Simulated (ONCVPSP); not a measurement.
## How hard is this Ce (Z = 58) ONCV potential?

cerium, optimised norm-conserving Vanderbilt (ONCV), made with ONCVPSP 4.0.1 (Wu-Cohen, fully relativistic). Core [Kr] 4d10, reference 4f1 5s2 5p6 5d1 6s2. Waves: 5s+6s: rc 2.35 bohr, ncon 3, nbas 6, qcut 4.4 1/bohr, 3 projectors, debl 2.8 Ha; 5p: rc 1.70 bohr, ncon 4, nbas 7, qcut 5.3 1/bohr, 2 projectors, debl 2.2 Ha; 5d: rc 2.70 bohr, ncon 4, nbas 8, qcut 4.1 1/bohr, 2 projectors, debl 3.2 Ha; 4f: rc 1.55 bohr, ncon 5, nbas 10, qcut 10.2 1/bohr, 2 projectors, debl 2.1 Ha. Local part: polynomial inside 1.05 bohr (lpopt 5, dvloc0 0 Ha). Core correction: none.

Open shells are filled in proportion to 2j + 1.

For each optimised wave give the share of its norm inside rc, the residual kinetic energy above qcut (Ha) and the cutoffs (Ha) for errors of 10, 1, 0.1 and 0.01 mHa per electron.

```tsv
wave	norm inside rc	residual KE	10 mHa	1 mHa	0.1 mHa	0.01 mHa
5s	0.939	2.8e-05	4.7	7.0	8.9	18.3
6s	0.062	2.7e-05	2.1	6.7	8.8	13.4
s projector 3	0.149	1.4e-03	8.1	10.0	24.7	31.1
5p j=3/2	0.488	1.0e-03	10.0	14.2	41.0	50.2
p projector 2 j=3/2	0.082	1.0e-03	9.6	14.1	41.0	69.6
5p j=1/2	0.546	1.6e-03	10.3	15.8	44.7	52.9
p projector 2 j=1/2	0.080	1.5e-03	10.0	14.7	29.5	62.5
5d j=5/2	0.496	1.4e-05	4.3	6.0	7.3	9.4
d projector 2 j=5/2	0.197	6.9e-04	6.8	8.0	15.3	32.8
5d j=3/2	0.518	2.0e-05	4.5	6.2	7.5	10.1
d projector 2 j=3/2	0.199	9.6e-04	6.9	8.5	17.0	35.9
4f j=7/2	0.813	4.8e-04	43.5	49.6	124.5	178.0
f projector 2 j=7/2	0.090	9.0e-04	43.7	51.9	133.6	207.7
4f j=5/2	0.818	4.9e-04	43.6	49.7	125.8	178.3
f projector 2 j=5/2	0.091	9.3e-04	43.8	52.0	135.0	208.1
```

The occupied waves need 50 Ha and 126 Ha for 1 and 0.1 mHa. Note: ghosts flagged at negative energy: s at -71.3 eV; GHOST(+) flagged for p3/2 at 36.3 eV, p1/2 at 59.8 eV, d5/2 at 162.1 eV, d3/2 at 166.2 eV. A true bound ghost makes a file unfit for plane-wave use. 1 of 4 tests not solved or not reliable.

Timing: the ONCVPSP run behind this took 8.4 s on one thread (processor not recorded).
